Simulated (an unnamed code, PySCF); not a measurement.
Species: SiCl₂, charge 0, multiplicity 3 (an excited state; the ground state is a singlet). SMILES: [Si](Cl)Cl
Structure (B3LYP-D3(BJ)/def2-TZVP (unnamed code) minimum search):
```xyz
3

Si    -0.0175     0.0179     0.7482
Cl     1.1448     1.3506    -0.3139
Cl    -1.1304    -1.3653    -0.3022
```
Charge 0, spin multiplicity 3.

Wanted: vertical ionisation energy (to the doublet state of charge +1; each state is the SCF solution reached for its spin), in eV. Frozen core in correlated methods unless marked; unrestricted references for open shells; no spin-orbit coupling. No relativistic terms. CBS(X,Y): correlation extrapolated as X^-3; Hartree-Fock from the larger set. The bracket is a focal-point correction in the basis named.

```json
[
 {"level": "HF/aug-cc-pV(D+d)Z", "program": "unnamed code", "vertical ionisation energy (eV)": "7.41", "minus last row": "-0.11"},
 {"level": "HF/aug-cc-pV(Q+d)Z", "program": "unnamed code", "vertical ionisation energy (eV)": "7.37", "minus last row": "-0.15"},
 {"level": "SVWN5/def2-TZVPD", "program": "unnamed code", "vertical ionisation energy (eV)": "7.38", "minus last row": "-0.14"},
 {"level": "PBE/def2-TZVPD", "program": "unnamed code", "vertical ionisation energy (eV)": "7.36", "minus last row": "-0.16"},
 {"level": "r2SCAN/def2-TZVPD", "program": "unnamed code", "vertical ionisation energy (eV)": "7.59", "minus last row": "0.07"},
 {"level": "PBE0/def2-TZVPD", "program": "unnamed code", "vertical ionisation energy (eV)": "7.56", "minus last row": "0.04"},
 {"level": "BHLYP/def2-TZVPD", "program": "unnamed code", "vertical ionisation energy (eV)": "7.47", "minus last row": "-0.05"},
 {"level": "CAM-B3LYP/def2-TZVPD", "program": "unnamed code", "vertical ionisation energy (eV)": "7.52", "minus last row": "0.00"},
 {"level": "wB97M-V/def2-TZVPD", "program": "unnamed code", "vertical ionisation energy (eV)": "7.25", "minus last row": "-0.27"},
 {"level": "wB97X-V/def2-TZVPD", "program": "unnamed code", "vertical ionisation energy (eV)": "7.46", "minus last row": "-0.06"},
 {"level": "B2PLYP/def2-TZVPD", "program": "unnamed code", "vertical ionisation energy (eV)": "7.36", "minus last row": "-0.16"},
 {"level": "MP2/aug-cc-pV(D+d)Z", "program": "unnamed code", "vertical ionisation energy (eV)": "7.41", "minus last row": "-0.11"},
 {"level": "RI-MP2/aug-cc-pV(Q+d)Z", "program": "unnamed code", "vertical ionisation energy (eV)": "7.49", "minus last row": "-0.03"},
 {"level": "RI-MP2/CBS(aug-cc-pV(T+d)Z,aug-cc-pV(Q+d)Z)", "program": "unnamed code", "vertical ionisation energy (eV)": "7.52", "minus last row": "0.00"},
 {"level": "SCS-MP2/aug-cc-pV(D+d)Z", "program": "unnamed code", "vertical ionisation energy (eV)": "7.34", "minus last row": "-0.18"},
 {"level": "SCS-MP2/aug-cc-pV(T+d)Z", "program": "unnamed code", "vertical ionisation energy (eV)": "7.36", "minus last row": "-0.16"},
 {"level": "CCSD/aug-cc-pV(D+d)Z", "program": "unnamed code", "vertical ionisation energy (eV)": "7.43", "minus last row": "-0.09"},
 {"level": "CCSD(T)/aug-cc-pV(D+d)Z", "program": "unnamed code", "vertical ionisation energy (eV)": "7.36", "minus last row": "-0.16"},
 {"level": "CCSD(T)/aug-cc-pV(T+d)Z", "program": "unnamed code", "vertical ionisation energy (eV)": "7.45", "minus last row": "-0.07"},
 {"level": "RI-MP2/CBS(aug-cc-pV(T+d)Z,aug-cc-pV(Q+d)Z)+[CCSD(T)-MP2]/aug-cc-pV(D+d)Z", "program": "unnamed code", "vertical ionisation energy (eV)": "7.47", "minus last row": "-0.05"},
 {"level": "RI-MP2/CBS(aug-cc-pV(T+d)Z,aug-cc-pV(Q+d)Z)+[CCSD(T)-MP2]/aug-cc-pV(T+d)Z", "program": "unnamed code", "vertical ionisation energy (eV)": "7.52", "minus last row": "0.00"}
]
```

For comparison, minus the highest occupied orbital energy (PySCF): 5.34 eV at PW6B95/def2-TZVPD, 5.70 eV at MN15/def2-TZVPD, 4.44 eV at TPSS/def2-TZVPD.
